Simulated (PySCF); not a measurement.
Computed structure and properties of [Bi(NC)3]2+

System: [Bi(NC)3]2+ (singlet); start: template (D3h). Method: PySCF 2.14.0, RKS r2SCAN, Bi def2-SVP with ECP60, N def2-SVP, C def2-SVP; non-relativistic Hamiltonian with scalar-relativistic core potentials where named; density fitting; no spin-orbit coupling.

Input of the relaxation:

```python
mol = gto.M(atom='''
Bi    -0.00000    -0.00000    -0.00000
N      2.19483    -0.00002    -0.00000
C      3.37482    -0.00004    -0.00000
N     -1.09739     1.90079    -0.00000
C     -1.68738     2.92270    -0.00000
N     -1.09743    -1.90076     0.00000
C     -1.68744    -2.92266     0.00000''',
    basis={'Bi': 'def2-SVP', 'N': 'def2-SVP', 'C': 'def2-SVP'},
    ecp={'Bi': 'def2-SVP'},
    charge=2, spin=0)
mf = dft.RKS(mol, xc='R2SCAN')
mf.grids.atom_grid = (50, 194)
mf = mf.density_fit()  # fitting sets: Bi def2-universal-JKFIT, N def2-universal-JKFIT, C def2-universal-JKFIT
mf.conv_tol = 1e-08; mf.max_cycle = 55
mf.kernel(dm0)  # dm0: converged density of the start geometry
# quasi-Newton relaxation in Cartesian coordinates to a largest gradient under 0.00045 Eh/bohr, steps kept in the point group
```

Run from Python with OMP_NUM_THREADS=2; the lines above give its settings. Where DIIS fails, smearing, a level shift and second-order steps follow.
It took 6 min on 2 threads of Intel(R) Xeon(R) Processor @ 2.50GHz (Skylake/Cascade Lake), with other jobs on the host, from the converged density of the start.

Course of the relaxation:

| step | energy above end (eV) | largest force component within the symmetry (eV/Å) |
| --- | --- | --- |
| 0 | 0.0785 | 1.518 |
| 1 | 0.0310 | 1.324 |
| 2 | 0.0027 | 0.281 |
| 3 | 0.0001 | 0.039 |
| 4 | 0.0000 | 0.007 |

Relaxed geometry (D3h):

```xyz
7

Bi    0.0000    0.0000    0.0000
N     2.2489    0.0000    0.0000
C     3.4409    0.0000    0.0000
N    -1.1244    1.9476    0.0000
C    -1.7204    2.9799    0.0000
N    -1.1245   -1.9476    0.0000
C    -1.7205   -2.9799    0.0000
```

| contact | Å |
| --- | --- |
| Bi1–N2 (NC) | 2.249 |
| Bi1–N4 (NC) | 2.249 |
| Bi1–N6 (NC) | 2.249 |

On the finer grid (75, 302):

```json
{
 "HOMO": "-18.23 eV",
 "LUMO": "-17.60 eV",
 "Dipole about the centre of mass": "0.00 D",
 "Set of Mulliken populations of Bi1 outside the core potential": "s 3.88, p 7.18, d 10.16",
 "D3(BJ) dispersion energy (not in the energies)": "-0.061 eV"
}
```

```
atom  Mulliken (e)  Löwdin (e)  spin (e)
 Bi1          1.79        1.55      0.00
  N2         -0.29       -0.17      0.00
  C3          0.36        0.32      0.00
  N4         -0.29       -0.17      0.00
  C5          0.36        0.32      0.00
  N6         -0.29       -0.17      0.00
  C7          0.36        0.32      0.00
```

The gap is small, and the closed shell wasn't tested for a lower spin-broken solution.

No frequency check is given for this geometry.

One start shape was tried, so this needn't be the lowest isomer.
